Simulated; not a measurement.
Charge is removed step by step from the 2p down level of Cl, starting from [He] 2s2 2p(up 3, down 3) 3s2 3p5. All-electron calculation, scalar-relativistic Kohn-Sham, PBE, spin-polarised, spherical densities, point nucleus; open shells are filled with parallel spins first. Program: a radial shooting solver on a logarithmic mesh with Libxc functionals. At the starting occupation the eigenvalue is -191.49 eV. Estimate the energy to remove one whole electron from this level, the eigenvalue at the end, and how far E(n) bends from a straight line.

Answer. Delta-SCF 208.85 eV; final eigenvalue -226.90 eV; the deviation from the straight line is -4.430 eV at 0.5 electron removed, the largest on the grid computed. Slater's transition state (half an electron removed) gives 208.75 eV. Integrating minus the eigenvalue over the occupation (Janak's theorem) gives 208.89 eV. In this scalar-relativistic scheme the density is built from large components alone, so the theorem holds only approximately. The mean slope of the eigenvalue, de/dn, is 35.4 eV per electron.

Timing: 5 timed runs behind this took 0.15 to 0.16 s of wall time each (median 0.15 s), on one thread (processor not recorded).
